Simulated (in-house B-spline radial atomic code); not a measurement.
## Response and correlation of No22+

Closed shell [Xe] 4f14 5d10 6s2. Computed with a B-spline radial code for spherical atoms: Dirac-Hartree-Fock, relativistic RPA (time-dependent Dirac-Hartree-Fock) for the response and second-order many-body perturbation theory for correlation, no-pair Dirac-Coulomb Hamiltonian, finite nucleus.

Command:
```bash
python run_mb.py task.json out
```
Settings (nuclear radius in fm, box in bohr, cutoff in hartree):
```
basis_form          2
Z                   102
core_configuration  [Xe] 4f14 5d10 6s2
rms_radius          5.89892
mass_number         259
speed_of_light      137.036
box_radius          3.663
lmax                7
intervals           57
virtual_cutoff      260100.0
```

Run time, properties included: 27 s on 1 thread of Arm Neoverse N1 (shared host).

```json
{"multipole (bohr³, bohr⁵, bohr⁷)": "dipole", "uncoupled": "0.75512", "coupled RPA": "?"}
{"multipole (bohr³, bohr⁵, bohr⁷)": "quadrupole", "uncoupled": "0.26094", "coupled RPA": "0.27239"}
{"multipole (bohr³, bohr⁵, bohr⁷)": "octupole", "uncoupled": "0.42512", "coupled RPA": "0.76441"}
```

Question: What is the coupled dipole polarisability?

Answer: 0.63176 atomic units, -16 % against the uncoupled value.

Question: Which subshells carry the dipole polarisability?

Answer: 6s1/2 73.6 %, 5d5/2 15.9 %, 5d3/2 9.9 %.

Question: What does the dipole shielding factor come to?

Answer: The dipole shielding factor is 0.778, against the exact N/Z = 80/102 = 0.784 of the non-relativistic theorem.

Dipole polarisability at imaginary frequency:

```json
{"u (Eh)": "0", "α(iu) (bohr³)": "0.6317"}
{"u (Eh)": "2.21", "α(iu) (bohr³)": "0.4126"}
{"u (Eh)": "5.52", "α(iu) (bohr³)": "0.2289"}
{"u (Eh)": "11", "α(iu) (bohr³)": "0.1103"}
{"u (Eh)": "16.5", "α(iu) (bohr³)": "0.06492"}
{"u (Eh)": "22.1", "α(iu) (bohr³)": "0.04345"}
{"u (Eh)": "33.1", "α(iu) (bohr³)": "0.0247"}
{"u (Eh)": "44.1", "α(iu) (bohr³)": "0.01636"}
{"u (Eh)": "55.2", "α(iu) (bohr³)": "0.01172"}
{"u (Eh)": "77.2", "α(iu) (bohr³)": "0.006948"}
{"u (Eh)": "110", "α(iu) (bohr³)": "0.003865"}
{"u (Eh)": "165", "α(iu) (bohr³)": "0.001897"}
{"u (Eh)": "221", "α(iu) (bohr³)": "0.001112"}
{"u (Eh)": "331", "α(iu) (bohr³)": "0.0005194"}
{"u (Eh)": "552", "α(iu) (bohr³)": "0.0001933"}
{"u (Eh)": "1100", "α(iu) (bohr³)": "4.974e-05"}
```

Question: What dispersion coefficients follow for two such ions (the dispersion part alone)?

Answer: C6 = (3/π)∫α(iu)²du = 1.121 hartree·bohr⁶ and C8 = 3.224 hartree·bohr⁸.

Lowest J = 1 odd-parity excitations:

```json
{"energy (eV)": "33.347", "oscillator strength": "0.239", "leading channel": "6s1/2 → p1/2", "weight": "0.989"}
{"energy (eV)": "77.913", "oscillator strength": "1.69", "leading channel": "6s1/2 → p3/2", "weight": "0.976"}
{"energy (eV)": "151.63", "oscillator strength": "0.00209", "leading channel": "5d5/2 → f5/2", "weight": "0.89"}
{"energy (eV)": "165.49", "oscillator strength": "0.549", "leading channel": "5d5/2 → f7/2", "weight": "0.518"}
{"energy (eV)": "195.98", "oscillator strength": "4.43", "leading channel": "5d3/2 → f5/2", "weight": "0.421"}
{"energy (eV)": "202.9", "oscillator strength": "6.23", "leading channel": "5d3/2 → p1/2", "weight": "0.702"}
{"energy (eV)": "209.34", "oscillator strength": "0.217", "leading channel": "6s1/2 → p1/2", "weight": "0.949"}
{"energy (eV)": "222.63", "oscillator strength": "1.38", "leading channel": "5d5/2 → p3/2", "weight": "0.986"}
```

Second-order correlation energy by the highest angular momentum of the excited pair (hartree): s -0.04613, p -0.3527, d -0.7934, f -1.87, g -1.685, h -0.605, i -0.2795, k -0.1409.

Question: What is the second-order correlation energy at the partial-wave limit?

Answer: The listed waves sum to -5.7729 hartree; extrapolating the increments as (l + 1/2)⁻⁴ gives -6.061 hartree, -2.06 eV per electron.
